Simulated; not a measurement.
input.yaml

```yaml
crystal:
  periodic: [false, false, false]
  atoms:
    - { symbol: Sn, position_ang: [0.025345, 0.031449, -0.259385] }
    - { symbol: Cl, position_ang: [0.015134, 0.028112, 2.145217] }
    - { symbol: H, position_ang: [1.641523, -0.066551, -0.811502] }
    - { symbol: H, position_ang: [-0.893732, 1.391724, -0.759154] }
    - { symbol: O, position_ang: [-0.865545, -1.663732, -0.796555] }
    - { symbol: H, position_ang: [-1.425978, -2.004742, -0.082174] }
    - { symbol: Si, position_ang: [0.004986, 0.009698, 5.478484] }
    - { symbol: H, position_ang: [-0.757374, -1.182141, 5.960867] }
    - { symbol: H, position_ang: [1.420383, -0.055543, 5.954568] }
    - { symbol: H, position_ang: [-0.644441, 1.267126, 5.960034] }
magnetization:
  spin_polarized: true
  initial_magnetization: 1
basis:
  gaussian: { orbitals: def2-SVP }
hamiltonian:
  xc: b3lyp
relax:
  f_tol: 0.03
  max_steps: 50
output:
  orbitals: {}
```

Run as:

```bash
$ dft run input.yaml --threads 4 --pin off --max-ram 5120MiB --backend cpu --events-out ev --progress --plain --runs-dir out
```

Hardware: 4 threads of Arm Neoverse V2, on a shared host.

Question: Roughly how long does this run take, and how much memory?

Answer: 26 s, with a peak of 0.38 GiB, for 9 ionic steps.
